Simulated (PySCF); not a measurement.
2-ethylthiophene, C6H8S.
SMILES with atom numbers: `[CH3:1][CH2:2][c:3]1[cH:4][cH:5][cH:6][s:7]1` (hydrogens: H8, H9, H10 on C1; H11, H12 on C2; H13 on C4; H14 on C5; H15 on C6)

Geometry (PBE0-D3(BJ)/def2-SVP, Å), atoms numbered from 1 in this order:
```xyz
15
C6H8S angstrom
C     -2.1993    0.4690    0.1647
C     -1.1872   -0.4980   -0.4441
C      0.2375   -0.1232   -0.1828
C      1.1369   -0.7162    0.6679
C      2.4027   -0.0636    0.6989
C      2.4493    1.0240   -0.1304
S      0.9560    1.2531   -0.9498
H     -3.2304    0.1480   -0.0481
H     -2.0702    1.4845   -0.2403
H     -2.0757    0.5300    1.2564
H     -1.3592   -0.5768   -1.5311
H     -1.3432   -1.5098   -0.0374
H      0.8910   -1.6033    1.2546
H      3.2461   -0.3891    1.3095
H      3.2832    1.7012   -0.3100
```

Level of theory: core-valence-separated Tamm–Dancoff BHandHLYP/aug-pcX-1 (pcseg-1 on H, def2-SVPD on S) in PySCF, non-relativistic, gas phase, PBE0-D3(BJ)/def2-SVP geometry. No empirical shift is added; at this level the pattern usually sits a few eV under experiment.

Give energies, oscillator strengths and core holes at the C K edge.

| E (eV) | f | core hole on | main final orbital | polarisation |
| --- | --- | --- | --- | --- |
| 283.36 | 0.0396 | C5 | LUMO (33 %) | normal to the local trigonal plane |
| 283.46 | 0.0250 | C4 | LUMO (41 %) | normal to the local trigonal plane |
| 283.48 | 0.0920 | C6 | LUMO (50 %) | normal to the local trigonal plane |
| 283.53 | 0.0714 | C3 | LUMO (53 %) | normal to the local trigonal plane |
| 285.38 | 0.0077 | C1 | LUMO (33 %) | – |
| 285.61 | 0.0090 | C2 | LUMO (86 %) | – |
| 285.82 | 0.0167 | C1 | LUMO (45 %) | – |
| 285.83 | 0.0137 | C4 | LUMO+1 (38 %) | in the local trigonal plane |
| 285.87 | 0.0110 | C4 | spread | normal to the local trigonal plane |
| 285.90 | 0.0157 | C5 | LUMO+1 (31 %) | in the local trigonal plane |
| 285.93 | 0.0340 | C6 | spread | in the local trigonal plane |
| 285.99 | 0.0440 | C3 | spread | in the local trigonal plane |
| 286.07 | 0.0099 | C5 | LUMO (38 %) | normal to the local trigonal plane |
| 286.15 | 0.0095 | C2 | LUMO+1 (46 %) | – |
| 286.19 | 0.0276 | C1 | LUMO+5 (37 %) | – |
| 286.33 | 0.0190 | C1 | spread | – |
| 286.44 | 0.0275 | C2 | LUMO+5 (49 %) | – |
| 286.48 | 0.0235 | C6 | spread | in the local trigonal plane |
| 286.64 | 0.0065 | C1 | LUMO+3 (33 %) | – |
| 286.79 | 0.0027 | C4 | LUMO+2 (44 %) | in the local trigonal plane |
| 286.83 | 0.0054 | C5 | LUMO+2 (35 %) | in the local trigonal plane |
| 287.10 | 0.0022 | C4 | LUMO+5 (36 %) | in the local trigonal plane |
| 287.11 | 0.0028 | C2 | LUMO+3 (42 %) | – |
| 287.14 | 0.0009 | C5 | LUMO+1 (35 %) | – |
| 287.20 | 0.0042 | C4 | LUMO+4 (2 roots, f summed) | mixed |
| 287.21 | 0.0012 | C1 | LUMO+2 (35 %) | – |

The first line with a tenth or more of the strongest one's intensity is at 283.36 eV (f = 0.040), with the hole on C5 (aromatic CH carbon), polarised normal to the local trigonal plane: a 1s→π* resonance. The strongest listed is at 283.48 eV (f = 0.092; C6, 1s→π*).

Roots within 0.03 eV whose holes lie on the same, on equivalent or on shared atoms are summed into one line, and the highest roots are left out, as the search may have cut off their partners. Final orbitals are the ground state's empty Kohn–Sham orbitals. A dash: too weak, shared between unlike atoms, or no plane or axis to refer to.

What are the wavelength and the wavenumber of the 283.46 eV line?

λ = 12398.42 eV Å/283.46 eV = 43.740 Å; 2.2863 × 10⁶ cm⁻¹.

The ionisation thresholds weren't computed; near and above them a finite basis only mimics Rydberg series and continuum.

Time: 28 s wall; peak memory 1.1 GiB. Hardware: Intel Xeon Platinum 8375C at 2.90 GHz, one thread, shared host with 64 logical CPUs at a one-minute load of 23.

One conformer stands for the species.
